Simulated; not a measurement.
The same path of CH4F2Si (8 atoms, charge 0, multiplicity 1) was run twice with different band settings. Lost on the way: Si1–H2, Si1–C3. Made: H2–C3.

Method: RKS PBE-D4/def2-SVP.

Relaxed end points:

```xyz
8
Properties=species:S:1:pos:R:3
Si 0.194 -0.032 0.382
H -0.308 -0.290 1.765
C 2.042 0.025 0.200
H 2.494 -0.940 0.502
H 2.321 0.227 -0.853
H 2.475 0.825 0.834
F -0.448 1.381 -0.122
F -0.412 -1.196 -0.589
```

```xyz
8
Properties=species:S:1:pos:R:3
Si -1.095 -0.119 0.005
H 1.602 0.099 1.767
C 2.128 0.083 0.792
H 1.911 -0.865 0.264
H 1.800 0.937 0.172
H 3.217 0.160 0.972
F -0.667 1.115 -1.000
F -0.538 -1.411 -0.854
```

Common settings: movable images 5; climbing image yes; optimiser quadratic models (default); start path through a guess of the saddle point; force threshold 0.05 eV/Å; iteration limit 60; end points relaxed.

| run | spring |
| --- | --- |
| 1 | 5.0 eV/Å² |
| 2 | 2.0 to 10.0 eV/Å², energy-weighted |

What does each run give, and how far can it be trusted?

Run 1: converged after 11 iterations, highest image 3.466 eV above the first end. Neighbouring images differ by up to 2.4 eV, so the band resolves the path poorly. A vibrational analysis at the climbing image gives one clearly imaginary mode, 1272i cm⁻¹: a first-order saddle point.
Run 2: converged after 10 iterations, highest image 3.466 eV above the first end. Neighbouring images differ by up to 1.5 eV, so the band resolves the path poorly. Another band between the same ends (5 images) ends at a top of the same energy, where a vibrational analysis finds 1 clearly imaginary mode.
The orbitals stay closed-shell, which can raise the energy where a bond breaks towards radicals; this wasn't checked here.

Wall times: PBE-D4/def2-SVP relaxation (2 runs, 8 atoms), 12 to 24 s each; PBE-D4/def2-SVP vibrational analysis, 51 s; PBE-D4/def2-SVP path search (2 runs, 8 atoms), 93 s to 1.7 min each. They ran on one thread of Arm Neoverse V2. Launch command: `dft run input.yaml --threads 1 --pin off --max-ram 2048MiB --backend cpu --events-out ev --progress --plain --runs-dir out`. Each time covers all that its run computed. The hosts were shared, so the times are rough. The program was a development build.
